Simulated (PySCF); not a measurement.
**How methods differ on the ionisation energy of Rn⁷³⁺**

Rn⁷³⁺ [Ne] 3s2 3p1 (2P) → Rn⁷⁴⁺ [Ne] 3s2 (1S), as a difference of total energies. All numbers are calculated (PySCF 2.14, scalar relativity by spin-free X2C-1e, in an uncontracted even-tempered set (17 s from 23 bohr⁻², ratio 2.5; 12 p from 30 bohr⁻², ratio 2.5; 4 d from 110 bohr⁻², ratio 2.7; 4 f from 170 bohr⁻², ratio 2.7)). Correlated levels: outer shells: 1s2 frozen; virtual orbitals above 40 to 60 times the deepest correlated orbital energy dropped. The calculations carry no spin-orbit coupling.

```
                method  ionisation energy (eV)
                   UHF                  9256.0
                   LDA                  9257.1
                   PBE                  9259.7
                  PBE0                  9259.1
                r2SCAN                  9259.0
                  PW91                  9261.0
               r2SCANh                  9258.8
    MP2 (outer shells)                  9256.8
SCS-MP2 (outer shells)                  9256.7
```

A first-order spin-orbit estimate (lowest level to lowest level, LS coupling) adds 451.5 eV.

Breit and QED terms and the two-electron picture change are absent.

First order in ζ underestimates the shift of j = l − 1/2 levels at high Z.

For comparison: 9780 ± 90 eV (theoretical estimate listed by NIST; NIST Atomic Spectra Database, ionization energies).
